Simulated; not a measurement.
Charge is removed step by step from the 6p3/2 level of the bohrium ion Bh+, starting from [Hg] 5f14 6p(1/2: 2, 3/2: 4) 6d4 7s2. All-electron calculation, Dirac Kohn-Sham, LDA (Slater exchange, Perdew-Wang correlation), spin-unpolarised, spherical densities, finite nucleus; open shells fill j = l - 1/2 first; Fermi nuclear charge, rms radius 5.97 fm (estimated from 0.836 A^(1/3) + 0.57 fm). Program: a radial shooting solver on a logarithmic mesh with Libxc functionals.

removed (e)  E - E(0) (eV)  eigenvalue (eV)  E minus straight line (eV)
0                    0.000          -46.741                       0.000
0.1                  4.734          -47.944                      -0.560
0.2                  9.589          -49.161                      -0.998
0.3                 14.567          -50.392                      -1.315
0.4                 19.668          -51.635                      -1.507
0.5                 24.894          -52.890                      -1.575
0.6                 30.246          -54.156                      -1.517
0.7                 35.726          -55.434                      -1.331
0.8                 41.334          -56.723                      -1.017
0.9                 47.071          -58.023                      -0.574
1                   52.938          -59.332                       0.000

Removing the whole electron costs 52.938 eV by Delta-SCF, against 46.741 eV from minus the eigenvalue at the starting occupation. Slater's transition state (half an electron removed) gives 52.890 eV. Integrating minus the eigenvalue over the occupation (Janak's theorem) gives 52.938 eV. The mean slope of the eigenvalue, de/dn, is 12.6 eV per electron.

Cost: 11 timed runs behind this took 0.21 to 0.23 s of wall time each (median 0.22 s), on one thread (processor not recorded).
